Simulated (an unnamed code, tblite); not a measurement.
Species of one formula, LiSn$_{19}$H$_{28}$ (doublet), each relaxed with PBE-D4/def2-SVP in the unnamed code.

In the def2 sets Sn takes a core potential; there is no spin–orbit coupling. The xTB rows come from tblite. Single mean-field runs in def2-SVP, def2-mTZVP are fitted with def2-universal-jkfit.

Other spin states weren't relaxed.

A:

Cartesian coordinates in Å:
```
Li -0.525 -2.912 0.948
Sn -0.456 3.353 -0.574
Sn 2.247 -2.004 -4.790
Sn -3.973 3.507 2.391
Sn -1.437 -2.124 -1.944
Sn 0.380 3.626 3.963
Sn 2.290 -0.203 -0.556
Sn -1.239 -0.095 2.015
Sn 2.061 -5.022 -1.368
Sn -3.053 4.380 -0.126
Sn 1.272 4.423 1.410
Sn -2.275 4.456 4.429
Sn -0.564 -1.887 -4.626
Sn 3.513 -0.138 -3.098
Sn -0.501 0.426 -0.707
Sn 3.063 -4.568 -3.962
Sn -3.909 0.692 2.492
Sn -0.773 -4.878 -1.262
Sn 0.496 0.812 4.047
Sn 2.605 -2.856 0.389
H 0.080 3.989 -2.116
H 2.779 -1.776 -6.435
H -5.600 4.058 2.694
H -3.189 -2.094 -2.062
H 1.408 4.280 5.212
H 3.217 0.791 0.542
H -1.323 -1.882 2.253
H 2.694 -6.482 -0.654
H -3.091 6.121 -0.166
H -4.154 3.821 -1.353
H 1.360 6.162 1.332
H 2.890 3.824 1.187
H -2.337 6.191 4.505
H -2.811 3.865 5.974
H -1.085 -0.357 -5.270
H -1.222 -3.122 -5.662
H 3.394 1.455 -3.784
H 5.208 -0.522 -3.003
H 2.440 -5.821 -4.994
H 4.792 -4.742 -3.933
H -4.916 -0.006 1.258
H -4.478 0.098 4.022
H -1.701 -6.348 -1.471
H -0.904 -4.720 0.539
H 2.102 0.244 3.697
H 0.043 0.164 5.595
H 3.936 -3.149 1.474
H 1.243 -3.028 1.548
```

B:

```xyz
48

Li    0.322    4.386    1.003
Sn   -2.622   -5.242   -0.108
Sn   -2.368   -4.380   -4.610
Sn    1.474   -5.242   -2.200
Sn    0.435   -1.684    0.726
Sn    0.733   -1.047   -3.869
Sn    2.245    4.807    5.839
Sn    3.119    3.607    1.513
Sn   -3.333   -0.958   -1.696
Sn   -0.106    2.243   -0.981
Sn   -0.487    2.317    3.040
Sn   -1.257   -5.871   -2.492
Sn   -2.287   -2.480    0.437
Sn    0.283    2.792    5.717
Sn   -2.018   -1.627   -4.102
Sn    1.757   -2.481   -1.661
Sn    1.426    1.140    1.218
Sn    1.055    1.736   -3.503
Sn    4.305    4.292    3.995
Sn   -2.894    1.759   -1.093
H    -4.311   -5.640   -0.254
H    -1.987   -6.184    1.207
H    -4.061   -4.742   -4.770
H    -1.611   -4.808   -6.114
H     2.140   -6.169   -0.888
H     2.349   -5.692   -3.636
H     1.146   -2.714    1.962
H     1.533   -1.532   -5.342
H     2.860    4.961    7.456
H     1.501    6.320    5.428
H     4.212    3.973    0.198
H     2.002    5.040    1.315
H    -5.045   -1.225   -1.896
H    -0.071    4.049   -0.778
H    -2.133    1.756    2.964
H    -0.745    4.021    2.469
H    -1.437   -7.572   -2.834
H    -3.190   -2.053    1.870
H     0.949    1.318    6.349
H    -1.080    3.203    6.713
H    -2.707   -0.692   -5.403
H     3.461   -2.112   -1.553
H     2.731    2.192   -3.466
H     0.289    2.651   -4.766
H     5.245    2.944    4.551
H     5.384    5.649    3.873
H    -3.597    2.174    0.442
H    -3.608    2.819   -2.272
```

Task: Estimate which lies lowest at each level, and how far above it the others are (kcal/mol).

Result: 
```
               level    A    B
            GFN1-xTB  0.5  0.0
            GFN2-xTB  6.2  0.0
     PBE-D4/def2-SVP  0.7  0.0
  r2SCAN-D4/def2-SVP  0.9  0.0
r2SCAN-D4/def2-mTZVP  0.6  0.0
     B97M-V/def2-SVP  0.9  0.0
    PBE0-D4/def2-SVP  0.3  0.0
```
Point groups (tolerance 0.1 Å): A not assigned, B not assigned.

Wall time of the runs with 48 atoms in the input: r2SCAN-D4/def2-SVP single point in the unnamed code (2 runs), 8.5 to 9.5 s each on one NVIDIA H100 GPU, with 4 threads; PBE-D4/def2-SVP single point in the unnamed code (2 runs), 8.1 to 10 s each on one NVIDIA H100 GPU, with 4 threads; r2SCAN-D4/def2-mTZVP single point in the unnamed code (2 runs), 11 to 15 s each on one NVIDIA H100 GPU, with 4 threads; PBE0-D4/def2-SVP single point in the unnamed code (2 runs), 9.5 to 17 s each on one NVIDIA H100 GPU, with 4 threads; B97M-V/def2-SVP single point in the unnamed code (2 runs), 14 to 17 s each on one NVIDIA H100 GPU, with 4 threads. They ran on 4 threads of AMD EPYC 7R13, plus one NVIDIA H100 GPU. The times give a sense of scale, and aren't a controlled comparison. The hosts and some GPUs were shared with other jobs. The unnamed code was a development build.
